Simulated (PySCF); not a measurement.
Cr(Bz)(CO)3 (C9H6CrO3), SMILES [O+]#[C-]->[Cr](<-[C-]#[O+])<-[C-]#[O+].c1ccccc1 (of its parts, which are bonded in the computed structure), neutral, multiplicity 1.

Geometry: B3LYP-D3(BJ)/def2-SVP. The multiplicity is an assumed one; no other spin state was optimised. The isomer is the one that the SMILES or the coordinates give; other isomers of the formula were not compared.

Level of theory: ωB97X/def2-SVP run with PySCF.

Gas-phase values at a fixed geometry.

Computed frontier levels, gap, dipole moment and polarisability:
```json
{
 "highest_occupied_level": "-7.95 eV",
 "lowest_empty_level": "1.14 eV",
 "orbital_gap": "9.10 eV",
 "dipole_moment": "4.93 D",
 "quadrupole, principal values (traceless, Buckingham form, about the centre of nuclear charge)": "-6.38, 3.19, 3.19 D·Å",
 "mean_static_polarisability": "121.1 bohr³ (17.94 Å³)",
 "polarisability_principal_values": "116.7, 116.7, 129.9 bohr³"
}
```
